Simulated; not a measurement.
The numbers below are computed, except where a source is named.
Cr III, configuration [Ne] 3s2 3p5.5 3d4 4f0.5 (fractional occupations, a model configuration).

Code: a radial shooting solver on a logarithmic mesh with Libxc functionals. Model: non-relativistic Kohn-Sham, PBEsol, spin-unpolarised, spherical densities, point nucleus.

Energy parts (hartree):
part                       energy
total                 -1040.94740
kinetic                1040.00194
electron-nucleus      -2452.79319
Hartree                 418.21030
exchange-correlation    -46.36645

Orbitals (lengths in bohr, moments of r in powers of bohr):
[
 {"orbital": "1s", "occ.": "2", "eigenvalue (hartree)": "-215.2690", "<r>": "0.06423", "<1/r>": "23.51"},
 {"orbital": "2s", "occ.": "2", "eigenvalue (hartree)": "-25.22334", "<r>": "0.2962", "<1/r>": "4.976"},
 {"orbital": "2p", "occ.": "6", "eigenvalue (hartree)": "-21.60881", "<r>": "0.2610", "<1/r>": "4.923"},
 {"orbital": "3s", "occ.": "2", "eigenvalue (hartree)": "-3.68293", "<r>": "0.9007", "<1/r>": "1.563"},
 {"orbital": "3p", "occ.": "5.5", "eigenvalue (hartree)": "-2.66993", "<r>": "0.9492", "<1/r>": "1.444"},
 {"orbital": "3d", "occ.": "4", "eigenvalue (hartree)": "-1.06479", "<r>": "1.148", "<1/r>": "1.136"},
 {"orbital": "4f", "occ.": "0.5", "eigenvalue (hartree)": "-0.19987", "<r>": "6.599", "<1/r>": "0.1708"}
]

The highest occupied level is 4f at -5.439 eV. The electron density at the nucleus is 9305 e/bohr^3. The density falls to 0.001 e/bohr^3 at r = 3.04 bohr. Summed over all electrons, <r^2> = 39.20 bohr^2, which gives a Langevin (diamagnetic) susceptibility term of -31 x 10^-6 cm^3/mol.

The run behind this took 0.11 s of wall time on one thread (processor not recorded).
